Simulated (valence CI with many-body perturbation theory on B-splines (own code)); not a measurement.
# Cm14+: calculated level list

Computed by valence CI with perturbative core correlation (CI+MBPT): four valence electrons over a frozen Dirac-Fock core [Xe] 4f14 5d10, radial functions for each j: 7 s, 7 p, 7 d, 7 f, 4 g, 2 h, with the one-electron correlation potential Σ1, the two-electron term Σ2, the three-electron term Σ3, Breit, model QED; selected CI, second order for the rest, scaled by the run's own slope (own B-spline code, finite nucleus).

No measured spectrum was set against this ion. As an estimate, terms of the open shell hold to a few per cent of their energy, and close levels can change places; configurations with another count of f electrons can be misplaced by thousands of cm⁻¹. Among the levels kept, up to 290 cm⁻¹ of a level comes from second order outside the variational space, and about a tenth of that is noise between levels of different J, which matters for small intervals.

Levels 46 to 90 of 210, with energies above the lowest level, (6s^2 6p1/2^2) J=0. "Leading %" is the weight of the configuration and term that name the level; weights of strongly mixed levels are sums over their largest components and can fall short. In the jj column 3d3/2^4 stands for four electrons in 3d with j = 3/2.

| No. | Configuration | Term | J | E (cm⁻¹) | Leading % | Leading jj | g |
| --- | --- | --- | --- | --- | --- | --- | --- |
| 46 | 5f2.6s.6p | 5D° | 0 | 331950 | 73 | 5f5/2^2 6s 6p1/2 (75 %) |  |
| 47 | 5f2.6s.6p | 5G° | 6 | 332740 | 42 | 5f5/2 5f7/2 6s 6p1/2 (54 %) | 1.210 |
| 48 | 5f2.6s.6p | 5G° | 5 | 334310 | 29 | 5f5/2 5f7/2 6s 6p1/2 (84 %) | 1.161 |
| 49 | 5f2.6s.6p | 3H° | 4 | 334570 | 29 | 5f5/2 5f7/2 6s 6p1/2 (59 %) | 1.009 |
| 50 | 5f2.6s.6p | 5D° | 1 | 336940 | 64 | 5f5/2 5f7/2 6s 6p1/2 (88 %) | 1.607 |
| 51 | 5f2.6s.6p | 3I° | 5 | 337300 | 46 | 5f5/2 5f7/2 6s 6p1/2 (85 %) | 1.001 |
| 52 | 5f2.6s.6p | 5D° | 4 | 338300 | 39 | 5f5/2 5f7/2 6s 6p1/2 (78 %) | 1.273 |
| 53 | 5f2.6s.6p | 3I° | 7 | 339660 | 36 | 5f5/2 5f7/2 6s 6p1/2 (49 %) | 1.181 |
| 54 | 5f2.6s.6p | 3G° | 3 | 340130 | 48 | 5f5/2 5f7/2 6s 6p1/2 (72 %) | 0.960 |
| 55 | 5f2.6s.6p | 3H° | 4 | 343460 | 32 | 5f5/2 5f7/2 6s 6p1/2 (73 %) | 0.998 |
| 56 | 5f2.6s.6p | 3F° | 2 | 344140 | 26 | 5f5/2 5f7/2 6s 6p1/2 (85 %) | 1.111 |
| 57 | 5f2.6s.6p | 3F° | 4 | 344540 | 31 | 5f7/2^2 6s 6p1/2 (53 %) | 1.090 |
| 58 | 5f2.6s.6p | 3K° | 6 | 344890 | 41 | 5f5/2 5f7/2 6s 6p1/2 (72 %) | 0.997 |
| 59 | 5f2.6s.6p | 3F° | 3 | 345180 | 24 | 5f5/2 5f7/2 6s 6p1/2 (80 %) | 1.067 |
| 60 | 5f2.6s.6p | 5P° | 1 | 345660 | 35 | 5f5/2^2 6s 6p1/2 (56 %) | 1.969 |
| 61 | 6s2.6p2 | 3P | 2 | 346730 | 60 | 6s^2 6p3/2^2 (97 %) | 1.305 |
| 62 | 5f2.6s.6p | 5D° | 2 | 347910 | 22 | 5f5/2 5f7/2 6s 6p1/2 (79 %) | 1.326 |
| 63 | 5f2.6s.6p | 3D° | 1 | 352090 | 39 | 5f5/2 5f7/2 6s 6p1/2 (57 %) | 0.954 |
| 64 | 5f2.6s.6p | 3G° | 3 | 352470 | 28 | 5f5/2 5f7/2 6s 6p1/2 (86 %) | 1.163 |
| 65 | 5f2.6s.6p | 3G° | 5 | 353410 | 29 | 5f5/2 5f7/2 6s 6p1/2 (75 %) | 1.041 |
| 66 | 5f2.6s.6p | 3F° | 2 | 353450 | 37 | 5f7/2^2 6s 6p1/2 (56 %) | 1.049 |
| 67 | 5f2.6s.6p | 3H° | 6 | 355050 | 39 | 5f5/2 5f7/2 6s 6p1/2 (59 %) | 1.079 |
| 68 | 5f2.6s.6p | 3G° | 5 | 355490 | 30 | 5f7/2^2 6s 6p1/2 (86 %) | 1.129 |
| 69 | 5f2.6s.6p | 3P° | 2 | 358880 | 35 | 5f7/2^2 6s 6p1/2 (53 %) | 1.405 |
| 70 | 5f2.6s.6p | 3I° | 7 | 360120 | 36 | 5f7/2^2 6s 6p1/2 (47 %) | 1.084 |
| 71 | 5f2.6s.6p | 3P° | 0 | 361090 | 49 | 5f5/2 5f7/2 6s 6p1/2 (86 %) |  |
| 72 | 5f2.6s.6p | 3G° | 4 | 361500 | 29 | 5f7/2^2 6s 6p1/2 (83 %) | 1.058 |
| 73 | 5f2.6s.6p | 3I° | 5 | 362620 | 33 | 5f7/2^2 6s 6p1/2 (69 %) | 0.994 |
| 74 | 5f2.6s.6p | 3D° | 3 | 363130 | 42 | 5f7/2^2 6s 6p1/2 (79 %) | 1.167 |
| 75 | 5f2.6s.6p | 3D° | 1 | 365980 | 66 | 5f5/2 5f7/2 6s 6p1/2 (71 %) | 0.756 |
| 76 | 5f2.6s.6p | 3H° | 6 | 366390 | 28 | 5f7/2^2 6s 6p1/2 (63 %) | 1.024 |
| 77 | 5f2.6s.6p | 3F° | 3 | 369350 | 28 | 5f7/2^2 6s 6p1/2 (91 %) | 1.197 |
| 78 | 6s2.6p2 | 1S | 0 | 369610 | 70 | 6s^2 6p3/2^2 (97 %) |  |
| 79 | 5f3.6s | 5I° | 4 | 369700 | 86 | 5f5/2^3 6s (75 %) | 0.627 |
| 80 | 5f2.6s.6p | 3D° | 2 | 374700 | 34 | 5f7/2^2 6s 6p1/2 (60 %) | 1.165 |
| 81 | 5f3.6s | 5I° | 5 | 375340 | 84 | 5f5/2^2 5f7/2 6s (48 %) | 0.914 |
| 82 | 5f2.6s.6p | 3P° | 1 | 378460 | 33 | 5f7/2^2 6s 6p1/2 (72 %) | 1.438 |
| 83 | 6s.6p3 | 3P° | 2 | 379110 | 36 | 6s 6p1/2^2 6p3/2 (80 %) | 1.535 |
| 84 | 5f3.6s | 5I° | 6 | 383120 | 92 | 5f5/2^2 5f7/2 6s (77 %) | 1.071 |
| 85 | 5f2.6s.6p | 3P° | 0 | 385140 | 79 | 5f7/2^2 6s 6p1/2 (72 %) |  |
| 86 | 5f3.6s | 5F° | 1 | 387260 | 76 | 5f5/2^3 6s (59 %) | 0.132 |
| 87 | 5f3.6s | 5F° | 2 | 390340 | 75 | 5f5/2^3 6s (45 %) | 1.034 |
| 88 | 5f3.6s | 5I° | 7 | 390800 | 92 | 5f5/2 5f7/2^2 6s (64 %) | 1.168 |
| 89 | 5f3.6s | 3I° | 5 | 393690 | 22 | 5f5/2^3 6s (46 %) | 1.046 |
| 90 | 5f3.6s | 5G° | 2 | 394320 | 84 | 5f5/2^3 6s (50 %) | 0.410 |

Where two levels of one J and parity lie close, their mixing, g and order are uncertain.

The calculation behind this took 4.7 min of wall time on one thread of Intel Xeon at 2.3 GHz. The host was shared with other jobs, which can slow a run.
